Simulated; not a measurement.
No2+, 100 electrons, occupied as [Rn] 5f11 7s2 7p1 (not the ground configuration).

All-electron calculation, scalar-relativistic Kohn-Sham, PBE, spin-unpolarised, spherical densities, point nucleus. Program: a radial shooting solver on a logarithmic mesh with Libxc functionals.

Energy parts (hartree):
| part | energy |
|---|---|
| total | -36590.1220 |
| kinetic | 45545.8841 |
| electron-nucleus | -94828.8432 |
| Hartree | 13263.1544 |
| exchange-correlation | -570.3173 |

Orbitals (lengths in bohr, moments of r in powers of bohr; r(max) is where P^2 peaks):
orbital  occ.  eigenvalue (hartree)       <r^4>    r(max)
1s          2             -5531.365   1.093e-07  0.006595
2s          2             -1078.837  0.00001417   0.04071
2p          6             -856.0753  0.00001473   0.03613
3s          2             -282.0376   0.0004997    0.1163
3p          6             -221.7116   0.0006589    0.1221
3d         10             -178.2184   0.0005179    0.1004
4s          2             -77.01345    0.009608    0.2580
4p          6             -57.43450     0.01430    0.2815
4d         10             -40.85672     0.01750    0.2840
4f         14             -24.31277     0.01735    0.2421
5s          2             -18.96267      0.1524    0.5226
5p          6             -12.64390      0.2629    0.5880
5d         10              -6.88841      0.4889    0.6529
5f         11              -1.60058       2.160    0.7702
6s          2              -3.65421       3.239     1.078
6p          6              -2.09610       7.994     1.300
7s          2              -0.82934       101.6     2.510
7p          1              -0.52936       285.7     3.245

The highest occupied level is 7p at -14.405 eV. Summed over all electrons, <r^2> = 72.55 bohr^2, which gives a Langevin (diamagnetic) susceptibility term of -57.5 x 10^-6 cm^3/mol. The density falls to 0.001 e/bohr^3 at r = 4.68 bohr.

The calculation behind this took 0.22 s (wall time) on one thread (processor not recorded).
